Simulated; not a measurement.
Ideal-gas functions of `[CH3][GeH]1[CH]=[N]1` at 500 K and 1 bar, from a frequency run at PBE0-D4/def2-TZVP.

Molar mass 115.68 g/mol, point group C1 (symmetry number 1), electronic degeneracy 1, moments of inertia 43.649, 125.6, 143.063 u Å². Harmonic wavenumbers (cm⁻¹, unscaled): 76, 134, 203, 390, 567, 614, 668, 719, 787, 806, 857, 1128, 1265, 1449, 1455, 1677, 2183, 3068, 3081, 3160, 3169.

Use S(trans) = R[1.5 ln M + 2.5 ln T − 1.1517]; rotational temperatures θ = 24.2544 K / I; S(rot) = R[ln(√π/σ · √(T³/θAθBθC)) + 1.5]; for each mode x = 1.438777 ν̃/T, S = R[x/(eˣ − 1) − ln(1 − e⁻ˣ)] and H = RT x/(eˣ − 1); 1 cm⁻¹ = 0.0119627 kJ/mol; R = 8.31446 J/(mol·K).

Q: By hand: the entropy, in J/(mol·K).

A: Translation 178.9. Rotation: θ = 0.5557, 0.1931, 0.1695 K, giving 111.4. Vibration, mode by mode: 20.97, 16.29, 12.90, 7.78, 5.11, 4.59, 4.05, 3.61, 3.09, 2.96, 2.64, 1.42, 1.04, 0.67, 0.66, 0.39, 0.11, 0.01, 0.01, 0.01, 0.01, in all 88.3. Electronic 0.0. Sum 378.6 J/(mol·K).

Q: By hand: H − E and G − E in kJ/mol, counted from the electronic energy.

A: Zero-point energy ½ × 27456 × 0.0119627 = 164.2; thermal vibration 23.0; translation, rotation and pV give 4 RT = 16.6. H − E = 203.8 kJ/mol, and G − E = 203.8 − 500 × 378.6/1000 = 14.5 kJ/mol.

Vibration gives 23 % of the entropy, 37.3 J/(mol·K) of it from the modes under 150 cm⁻¹: soft modes count most, and the harmonic formula is weakest for them. The sum counts one conformer and one mirror image; others add a mixing term.

Wall-clock times of runs on this molecule (9 atoms): PBE0-D4/def2-TZVP relaxation, 76 s; PBE0-D4/def2-TZVP vibrational analysis, 2.5 min. They ran on 2 threads of Intel Xeon Platinum 8375C. The hosts were shared with other jobs. The program was a development build.
